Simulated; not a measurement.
Series: metal phthalocyanines. Gas-phase values, no solvent. Each species was relaxed from one start; no search for lower structures was made at this level. Multiplicities of some members were assumed. In the def2 sets, heavy atoms carry core potentials.

Calculation: PBE-D3(BJ)/def2-SVP.

A: Pd, multiplicity 1 (Pd phthalocyanine)
B: tin(II), multiplicity 1 (tin(II) phthalocyanine)
C: Ni, multiplicity 1

Task: A design calls for the highest vertical electron affinity (Delta-SCF) in this set. Which member fits?

Result: B (2.07 eV); next is A (1.95 eV).
